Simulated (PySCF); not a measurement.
Compound: C8H10N2.
SMILES: `C=CC1=CC=NN1C1CC1`

Torsions of this conformer, `[CH2:1]=[CH:2][c:3]1[cH:4][cH:5][n:6][n:7]1[CH:8]1[CH2:9][CH2:10]1`: C1–C2–C3–C4 -7°, N6–N7–C8–C9 -37°.

The closed-shell ground state was solved at several levels (PySCF, density fitting, gas phase, non-relativistic). Isolated species at its PBE0-D3(BJ)/def2-SVP geometry (one conformer only).

```tsv
level	basis functions	HOMO (eV)	LUMO (eV)	gap (eV)	dipole (D)
PBE0/pcSseg-1	220	-6.45	-0.94	5.51	2.05
PBE0/def2-SVPD	280	-6.48	-1.00	5.48	2.04
```

(1) What might B97-2/pcSseg-1 (220 basis functions) give for the same quantities?

(2) Over all these levels, which gives the widest orbital gap and which the narrowest?

(3) How far do the dipole and the HOMO energy spread over the levels?

Results:

(1) HOMO -6.21 eV, LUMO -0.97 eV, gap 5.24 eV, dipole 2.04 D.

(2) PBE0/pcSseg-1 (global hybrid, 25 % exact exchange) has the widest, 5.51 eV, and B97-2/pcSseg-1 (global hybrid, 21 % exact exchange) the narrowest, 5.24 eV. The two share the basis. From the narrowest to the widest the HOMO moves by -0.24 eV and the LUMO by +0.03 eV.

(3) The dipole runs from 2.04 to 2.05 D (mean 2.04 D) and the HOMO from -6.48 to -6.21 eV.

Wall-clock times with 20 atoms in the input: B97-2/pcSseg-1 NMR shielding, 35 s; PBE0/pcSseg-1 NMR shielding, 49 s; TDDFT PBE0/def2-SVPD, 4.5 min. They ran on one thread of Arm Neoverse V1. The times give a sense of scale, and aren't a controlled comparison. The hosts were shared with other jobs, which can slow a run.
